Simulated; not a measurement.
Results of a calculation; reference values are marked as such.
Be3+, configuration 1s1 (the NIST ground configuration). Code: a radial shooting solver on a logarithmic mesh with Libxc functionals. Model: non-relativistic Kohn-Sham, OLYP, spin-polarised, spherical densities, point nucleus; open shells are filled with parallel spins first.

Normalised radial functions P(r) = r R(r), r in bohr:

r         1s up
0.02691  0.3877
0.03133  0.4434
0.03618  0.5022
0.04212  0.5709
0.04904  0.6464
0.05709  0.7285
0.06646  0.8167
0.07737  0.9100
0.09007  1.0066
0.1049   1.1042
0.1221   1.1994
0.1421   1.2882
0.1654   1.3655
0.1926   1.4253
0.2224   1.4603
0.259    1.4683
0.3015   1.4414
0.3509   1.3760
0.4086   1.2716
0.4756   1.1316
0.5537   0.9642
0.6446   0.7819
0.7504   0.5996
0.8736   0.4312
1.017    0.2876
1.184    0.1755
1.378    0.0963

1s up: eigenvalue -192.53 eV, 0 radial nodes, <r> = 0.377 bohr, 90 % of the charge inside 0.671 bohr.

The run behind this took 0.02 s on one thread (processor not recorded).
